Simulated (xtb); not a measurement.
F3Ga, triplet, geometry from GFN2-xTB (such geometries of metal compounds can be far from the true shape) (a higher spin typed on purpose: for a closed-shell molecule this is an excited state); GFN2-xTB (xtb).

Starting point, a job that works:

The xtb input:
```
$ xtb mol.xyz --gfn 2 --chrg 0 --uhf 2 --json

# file mol.xyz
4

Ga    -0.22935533    -0.05016553     0.16489429
F     -1.72400498    -1.24032791    -0.08600818
F      0.69331432     1.52712243    -0.77539039
F      1.82069235    -0.11400212     0.29342934
```

It converges to -15.42769 Eh.

Edit:
```diff
 # file mol.xyz
-4
+3
```

Question: What happens when this is run?

Answer: The first line of the XYZ file counts one atom too few. The run ends without an error, but with the wrong result: -10.75998 Eh against -15.42769 Eh for the correct input (4.67 Eh). Signs: gap 6.54 eV in place of 7.08 eV; gradient norm 0.027 Eh/bohr in place of 0.000 Eh/bohr.

Edit:
```diff
-$ xtb mol.xyz --gfn 2 --chrg 0 --uhf 2 --json
+$ xtb mol.xyz --gfn 2 --chrg 0 --uhf 3 --json
```

Question: What happens when this is run?

Answer: --uhf was given the multiplicity, not the number of unpaired electrons. The program accepts it and gives the same energy as the correct input, -15.42769 Eh, so here the slip does no harm.

Edit:
```diff
-$ xtb mol.xyz --gfn 2 --chrg 0 --uhf 2 --json
+$ xtb mol.xyz --gfn 2 --chrg 0 --uhf 2 --charge=0 --json
```

Question: Predict the outcome of the edited job.

Answer: An option is misspelt. The program ignores the option; the run is otherwise unchanged.

Edit:
```diff
-$ xtb mol.xyz --gfn 2 --chrg 0 --uhf 2 --json
+$ xtb mol.xyz --gfn 2 --chrg 1 --uhf 2 --json
```

Question: What happens when this is run?

Answer: The charge was typed as 1. The run ends without an error, but with the wrong result: -14.83126 Eh against -15.42769 Eh for the correct input (374.3 kcal/mol). Signs: gap 1.72 eV in place of 7.08 eV; gradient norm 0.032 Eh/bohr in place of 0.000 Eh/bohr.
